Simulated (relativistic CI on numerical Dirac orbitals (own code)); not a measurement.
## Forbidden transitions in Bh XCI

Method of calculation: Dirac-Coulomb-Breit CI, orbitals from a KLI potential per configuration, model QED (radiative potential, 1s self-energy scaled to tabulated hydrogen-like ionisation energies), unscaled Slater integrals (own radial code, finite nucleus).

Configuration list (outside the closed core [Ne]): 3s2 3p5, 3s2 3p4 3d, 3s 3p6, 3s 3p5 3d, 3s 3p4 3d2, 3p6 3d, 3s2 3p4 4s, 3s2 3p3 3d 4p, 3s2 3p4 4p, 3s 3p4 3d 4s, 3p6 4s, 3s2 3p4 4d, 3s2 3p3 3d 4s, 3s2 3p2 3d2 4s, 3s 3p3 3d2 4s, 3s2 3p2 3d 4s2, 3s2 3p2 3d 4s 4p, 3s2 3p2 3d 4s 4d. Double excitations out of closed p, d and f shells are left out; levels of such configurations are missing from the list, as are those of other unlisted configurations, and high levels can miss mixing partners.

| λ vac (nm) | Lower | Upper | Type | A (s⁻¹) | gf | Branching (%) |
| --- | --- | --- | --- | --- | --- | --- |
| 0.41142 | 3s2 3p4 3d 2D_3/2 [2] | 3s 3p4 3d2 4F_7/2 [40] | E2 | 1.35e+10 | 2.74e-04 | n/a |
| 0.41228 | 3s2 3p4 3d 2D_3/2 [2] | 3s 3p4 3d2 6D_3/2 [38] | E2 | 7.99e+09 | 8.14e-05 | n/a |
| 0.41294 | 3s2 3p4 3d 4D_5/2 [3] | 3s 3p4 3d2 4F_7/2 [40] | E2 | 8.02e+09 | 1.64e-04 | n/a |
| 0.41311 | 3s2 3p4 3d 2F_7/2 [4] | 3s 3p4 3d2 4F_7/2 [40] | E2 | 3.15e+09 | 6.44e-05 | n/a |
| 0.41312 | 3s2 3p4 3d 4D_5/2 [3] | 3s 3p4 3d2 4F_5/2 [39] | E2 | 6.28e+09 | 9.64e-05 | n/a |
| 0.41333 | 3s2 3p4 3d 4P_1/2 [5] | 3s 3p4 3d2 4F_5/2 [39] | E2 | 8.75e+09 | 1.34e-04 | n/a |
| 0.41394 | 3s2 3p4 3d 2D_3/2 [2] | 3s 3p4 3d2 6D_1/2 [37] | E2 | 6.85e+09 | 3.52e-05 | n/a |
| 0.53814 | 3s2 3p4 3d 2F_7/2 [7] | 3s2 3p4 3d 2F_7/2 [34] | M1 | 8.84e+09 | 3.07e-04 | 12.7 |
| 0.53865 | 3s2 3p4 3d 4F_9/2 [8] | 3s2 3p4 3d 2F_7/2 [34] | E2 | 2.85e+09 | 9.92e-05 | 4.1 |
| 0.53865 | 3s2 3p4 3d 4F_9/2 [8] | 3s2 3p4 3d 2F_7/2 [34] | M1 | 3.26e+10 | 1.14e-03 | 47.1 |
| 0.54148 | 3s2 3p4 3d 4F_9/2 [8] | 3s2 3p4 3d 2D_5/2 [33] | E2 | 5.46e+09 | 1.44e-04 | 6.2 |
| 0.54328 | 3s2 3p4 3d 2F_7/2 [7] | 3s2 3p4 3d 2F_5/2 [32] | M1 | 6.06e+10 | 1.61e-03 | 58.3 |
| 0.54393 | 3s2 3p4 3d 2D_3/2 [2] | 3s2 3p4 3d 2G_7/2 [18] | E2 | 1.91e+09 | 6.77e-05 | 3.1 |
| 0.54395 | 3s2 3p4 3d 2F_7/2 [7] | 3s2 3p4 3d 2G_9/2 [30] | E2 | 4.53e+09 | 2.01e-04 | 7.3 |
| 0.54395 | 3s2 3p4 3d 2F_7/2 [7] | 3s2 3p4 3d 2G_9/2 [30] | M1 | 8.70e+09 | 3.86e-04 | 13.9 |
| 0.54447 | 3s2 3p4 3d 4F_9/2 [8] | 3s2 3p4 3d 2G_9/2 [30] | E2 | 6.40e+09 | 2.84e-04 | 10.2 |
| 0.54447 | 3s2 3p4 3d 4F_9/2 [8] | 3s2 3p4 3d 2G_9/2 [30] | M1 | 3.83e+10 | 1.70e-03 | 61.4 |
| 0.54478 | 3s2 3p4 3d 2F_7/2 [7] | 3s2 3p4 3d 2P_3/2 [29] | E2 | 9.68e+09 | 1.72e-04 | 8.7 |
| 0.54521 | 3s2 3p5 2P°_3/2 [1] | 3s2 3p5 2P°_1/2 [13] | E2 | 1.74e+10 | 1.55e-04 | 6.4 |
| 0.54521 | 3s2 3p5 2P°_3/2 [1] | 3s2 3p5 2P°_1/2 [13] | M1 | 9.42e+10 | 8.40e-04 | 34.5 |
| 0.54659 | 3s2 3p4 3d 4D_5/2 [3] | 3s2 3p4 3d 2G_7/2 [18] | E2 | 4.08e+09 | 1.46e-04 | 6.5 |
| 0.54659 | 3s2 3p4 3d 4D_5/2 [3] | 3s2 3p4 3d 2G_7/2 [18] | M1 | 6.64e+09 | 2.38e-04 | 10.7 |
| 0.54688 | 3s2 3p4 3d 2F_7/2 [4] | 3s2 3p4 3d 2G_7/2 [18] | E2 | 7.35e+09 | 2.64e-04 | 11.8 |
| 0.54688 | 3s2 3p4 3d 2F_7/2 [4] | 3s2 3p4 3d 2G_7/2 [18] | M1 | 4.00e+10 | 1.43e-03 | 64.2 |
| 0.54690 | 3s2 3p4 3d 2F_7/2 [4] | 3s2 3p4 3d 4F_5/2 [17] | M1 | 6.40e+10 | 1.72e-03 | 2.5 |
| 0.54790 | 3s2 3p4 3d 2P_1/2 [9] | 3s2 3p4 3d 2F_5/2 [32] | E2 | 3.93e+09 | 1.06e-04 | 3.8 |
| 0.54842 | 3s2 3p4 3d 2F_7/2 [7] | 3s2 3p4 3d 4D_7/2 [26] | M1 | 2.90e+10 | 1.05e-03 | 26.1 |
| 0.54884 | 3s2 3p4 3d 4D_5/2 [3] | 3s2 3p4 3d 4F_3/2 [16] | M1 | 6.53e+10 | 1.18e-03 | 42.7 |
| 0.54895 | 3s2 3p4 3d 4F_9/2 [8] | 3s2 3p4 3d 4D_7/2 [26] | E2 | 6.36e+09 | 2.30e-04 | 5.7 |
| 0.54895 | 3s2 3p4 3d 4F_9/2 [8] | 3s2 3p4 3d 4D_7/2 [26] | M1 | 3.74e+10 | 1.35e-03 | 33.6 |
| 0.54922 | 3s2 3p4 3d 4P_1/2 [5] | 3s2 3p4 3d 4F_3/2 [16] | E2 | 5.48e+09 | 9.91e-05 | 3.6 |
| 0.54942 | 3s2 3p4 3d 2P_1/2 [9] | 3s2 3p4 3d 2P_3/2 [29] | M1 | 4.15e+10 | 7.51e-04 | 37.1 |
| 0.55035 | 3s2 3p4 3d 2D_5/2 [10] | 3s2 3p4 3d 2F_7/2 [34] | E2 | 7.01e+09 | 2.55e-04 | 10.1 |
| 0.55035 | 3s2 3p4 3d 2D_5/2 [10] | 3s2 3p4 3d 2F_7/2 [34] | M1 | 1.09e+10 | 3.94e-04 | 15.7 |
| 0.55331 | 3s2 3p4 3d 2D_5/2 [10] | 3s2 3p4 3d 2D_5/2 [33] | E2 | 4.32e+09 | 1.19e-04 | 4.9 |
| 0.55331 | 3s2 3p4 3d 2D_5/2 [10] | 3s2 3p4 3d 2D_5/2 [33] | M1 | 2.88e+10 | 7.92e-04 | 32.4 |
| 0.55574 | 3s2 3p4 3d 2D_5/2 [10] | 3s2 3p4 3d 2F_5/2 [32] | M1 | 3.11e+10 | 8.65e-04 | 30.0 |
| 0.55628 | 3s2 3p4 3d 2P_3/2 [11] | 3s2 3p4 3d 2D_5/2 [33] | M1 | 2.80e+10 | 7.80e-04 | 31.6 |
| 0.55730 | 3s2 3p4 3d 2D_5/2 [10] | 3s2 3p4 3d 2P_3/2 [29] | M1 | 1.16e+10 | 2.16e-04 | 10.4 |
| 0.55804 | 3s2 3p4 3d 2D_3/2 [6] | 3s2 3p4 3d 4F_3/2 [16] | M1 | 2.71e+10 | 5.06e-04 | 17.7 |
| 0.55806 | 3s2 3p4 3d 2D_5/2 [12] | 3s2 3p4 3d 2D_5/2 [33] | M1 | 6.58e+09 | 1.84e-04 | 7.4 |
| 0.56031 | 3s2 3p4 3d 2P_3/2 [11] | 3s2 3p4 3d 2P_3/2 [29] | M1 | 2.05e+10 | 3.85e-04 | 18.3 |
| 0.56112 | 3s2 3p4 3d 2D_5/2 [10] | 3s2 3p4 3d 4D_7/2 [26] | M1 | 6.43e+09 | 2.43e-04 | 5.8 |
| 0.56123 | 3s2 3p4 3d 2D_5/2 [12] | 3s2 3p4 3d 2G_9/2 [30] | E2 | 3.28e+09 | 1.55e-04 | 5.3 |
| 0.56600 | 3s2 3p4 3d 2D_5/2 [12] | 3s2 3p4 3d 4D_7/2 [26] | M1 | 2.85e+10 | 1.10e-03 | 25.6 |

Terms are leading LS components. Brackets give the number of a level in order of energy, since labels repeat. The list gives strong lines, with weight on those to low levels, among the lowest 200 of 2246 levels, so that lines to higher ones, which can be the strongest, are missing. Levels whose partners in the same complex of configurations lie outside the list can be far off, and so can their lines. Rates are taken at the computed energies, electric ones in the length gauge.

At this charge energies of transitions that change n are usually good to better than 1 %, and those within a shell (Δn = 0) to a few per cent.

LS names give the leading component of a level, which can be under half, so a name can repeat, a term be missing and a line seem to break the LS rules.

The run behind this took 1.3 s of wall time on one thread of Arm Neoverse V2. The host was shared, so the time is rough.
